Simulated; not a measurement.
A further run on [Co(CO)4]- (CoC₄O₄⁻).

```yaml
crystal:
  periodic: [false, false, false]
  atoms:
    - {symbol: Co, position_ang: [0.000932, -0.000936, -0.000504]}
    - {symbol: C, position_ang: [-0.000985, -0.010145, 1.758416]}
    - {symbol: O, position_ang: [-0.002991, -0.014722, 2.926323]}
    - {symbol: C, position_ang: [1.660000, -0.006923, -0.585265]}
    - {symbol: O, position_ang: [2.761612, -0.010561, -0.973168]}
    - {symbol: C, position_ang: [-0.820557, 1.443521, -0.577040]}
    - {symbol: O, position_ang: [-1.366964, 2.402623, -0.958605]}
    - {symbol: C, position_ang: [-0.836903, -1.428009, -0.596955]}
    - {symbol: O, position_ang: [-1.394143, -2.374849, -0.993201]}
basis:
  gaussian: {orbitals: def2-TZVPP}
total_charge: -1
magnetization: {spin_polarized: false, initial_magnetization: 2}
hamiltonian: {xc: {name: HSE06}}
scf: {omitted_lower_state_checks: [starts]}
```

```sh
$ dft run in.yaml --threads 4 --pin off --events-out ev --progress --plain --max-ram 4787MiB
```

Output, abridged:

```
Functional definition: HSE06
1895 factors; their error is unknown
110 factors; integrals over basis functions are off by at most 2.4e-7 eV
mean field evaluation 1: about -49943.4531 eV, gradient 5.0e1 eV
mean field evaluation 2: about -49924.3213 eV, gradient 1.3e2 eV
mean field evaluation 4: about -49945.7869 eV, gradient 3.1e1 eV
mean field evaluation 8: about -49947.3753 eV, gradient 3.6e0 eV
mean field evaluation 16: about -49943.4531 eV, gradient 5.0e1 eV
mean field evaluation 32: about -49947.8854 eV, gradient 3.5e-5 eV
mean field -49947.88542636 eV, -1835.5509335259 hartree, gradient 3.7e-6 eV, S^2 2.000000; 0 other end points of the search recorded, 0 dependent functions left out
reference -49947.88546716 eV, -1835.5509350253 hartree; 43, 41 occupied and 269, 271 virtual orbitals, 1895 factors
Total energy: -49947.88546716 eV, -1835.5509350253 hartree
Checks for a lower state left out: starts
```

It took 1.7 min on 4 threads of Arm Neoverse V1 on a shared host, peak host memory 1.3 GiB.

HSE06 is defined as in plane-wave codes, on full-range PBE exchange. The highest occupied level of an anion often lies above zero with these methods, and sets without diffuse functions describe the outer electron poorly.

With spin_polarized false and unpaired electrons the run is restricted open-shell.
